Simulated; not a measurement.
`F/C=C\C(F)(F)F`, charge 0, multiplicity 1.

Question: Give a relaxed structure at PBE0-D4/def2-TZVP (the Gaussian-basis code of the program). (Estimate.)

Answer: the program gave:
Z-matrix (Å, degrees):
```
C
F 1 1.343
F 1 1.343 2 106.6
C 1 1.489 2 110.6 3 120.1
F 1 1.330 2 107.5 3 -115.1
C 4 1.321 1 127.5 2 118.9
H 4 1.082 1 114.9 2 -60.9
F 6 1.322 4 124.7 1 0.1
H 6 1.085 4 122.8 1 -179.9
```
Point group Cs.
This is one stationary point; other conformers may exist.

Wall time of a run on this molecule (9 atoms): PBE0-D4/def2-TZVP relaxation, 12 s. It ran on 4 threads of Intel Xeon Platinum 8581C. The host was shared with other jobs. The program was a development build.
